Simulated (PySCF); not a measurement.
Members of one series of related molecules.

All values: wB97X-D/def2-SVPD (PySCF) at PBE0-D3(BJ)/def2-SVP geometries, gas phase, one conformer each. Core orbitals are frozen in the response; Δα² is half the sum of the squared differences of the principal polarisabilities.

(1) Rank by mean static polarisability, lowest first.
A. `ClC[SiH](O)O`
B. `O[SiH](O)P`
C. `C#C[SiH](O)O`
D. `O=CO[SiH](O)O`

(2) Rank by dipole moment, lowest first.
A. `[CH:1]#[C:2][SiH:3]([OH:4])[OH:5]` with C2–Si3–O4–H -53°, C2–Si3–O5–H 12°
B. `[O:1]=[CH:2][O:3][SiH:4]([OH:5])[OH:6]` with O1–C2–O3–Si4 3°, C2–O3–Si4–O5 -16°, O3–Si4–O5–H 17°, O3–Si4–O6–H 82°
C. `[OH:1][SiH:2]([OH:3])[CH2:4][Cl:5]` with H–O1–Si2–O3 64°, O1–Si2–O3–H 157°, O1–Si2–C4–Cl5 -171°
D. `[CH3:1][NH:2][SiH:3]([OH:4])[OH:5]` with C1–N2–Si3–O4 -118°, N2–Si3–O4–H -139°, N2–Si3–O5–H -46°

(3) Rank by vertical ionisation energy (ΔSCF), highest first.
A. `O[SiH](O)CCl`
B. `C#C[SiH](O)O`
C. `O=CO[SiH](O)O`
D. `CN[SiH](O)O`
E. `O[SiH](O)P`

## Answers

(1) D (7.34 Å³), C (8.02 Å³), A (8.69 Å³), B (9.15 Å³).

(2) C (0.98 D), B (1.63 D), D (1.84 D), A (2.94 D).

(3) C (11.39 eV), B (10.94 eV), A (10.61 eV), E (9.71 eV), D (9.32 eV).

All values together:

```json
{"SMILES": "C#C[SiH](O)O", "formula": "C2H4O2Si", "μ (D)": "2.94", "HOMO (eV)": "-10.45", "LUMO (eV)": "1.22", "α (Å³)": "8.02", "Δα (Å³)": "3.42", "electrons": "46", "α per electron (Å³)": "0.174", "ΔSCF removal energy (eV)": "10.94"}
{"SMILES": "CN[SiH](O)O", "formula": "CH7NO2Si", "μ (D)": "1.84", "HOMO (eV)": "-8.95", "LUMO (eV)": "1.94", "α (Å³)": "8.02", "Δα (Å³)": "1.69", "electrons": "50", "α per electron (Å³)": "0.160", "ΔSCF removal energy (eV)": "9.32"}
{"SMILES": "O[SiH](O)P", "formula": "H5O2PSi", "μ (D)": "2.91", "HOMO (eV)": "-9.30", "LUMO (eV)": "1.52", "α (Å³)": "9.15", "Δα (Å³)": "2.40", "electrons": "50", "α per electron (Å³)": "0.183", "ΔSCF removal energy (eV)": "9.71"}
{"SMILES": "O=CO[SiH](O)O", "formula": "CH4O4Si", "μ (D)": "1.63", "HOMO (eV)": "-10.87", "LUMO (eV)": "1.14", "α (Å³)": "7.34", "Δα (Å³)": "1.91", "electrons": "56", "α per electron (Å³)": "0.131", "ΔSCF removal energy (eV)": "11.39"}
{"SMILES": "O[SiH](O)CCl", "formula": "CH5ClO2Si", "μ (D)": "0.98", "HOMO (eV)": "-10.20", "LUMO (eV)": "1.52", "α (Å³)": "8.69", "Δα (Å³)": "2.23", "electrons": "58", "α per electron (Å³)": "0.150", "ΔSCF removal energy (eV)": "10.61"}
```

Conformers: `[CH:1]#[C:2][SiH:3]([OH:4])[OH:5]` with C2–Si3–O4–H -53°, C2–Si3–O5–H 12°; `[CH3:1][NH:2][SiH:3]([OH:4])[OH:5]` with C1–N2–Si3–O4 -118°, N2–Si3–O4–H -139°, N2–Si3–O5–H -46°; `[OH:1][SiH:2]([OH:3])[PH2:4]` with H–O1–Si2–O3 60°, O1–Si2–O3–H -128°, O1–Si2–P4–H 168° and 75°; `[O:1]=[CH:2][O:3][SiH:4]([OH:5])[OH:6]` with O1–C2–O3–Si4 3°, C2–O3–Si4–O5 -16°, O3–Si4–O5–H 17°, O3–Si4–O6–H 82°; `[OH:1][SiH:2]([OH:3])[CH2:4][Cl:5]` with H–O1–Si2–O3 64°, O1–Si2–O3–H 157°, O1–Si2–C4–Cl5 -171°.

**Question.** By how much does the ΔSCF value exceed −ε(HOMO) over the species that have both?

**Answer.** By 0.37 to 0.53 eV, 0.44 eV on average, over 5 species.

Time and hardware: 5 timed runs behind this (TDDFT wB97X-D/def2-SVPD; inputs of 9 to 12 atoms) took 21 s to 3.5 min of wall time each (median 78 s), on one thread (processor not recorded).
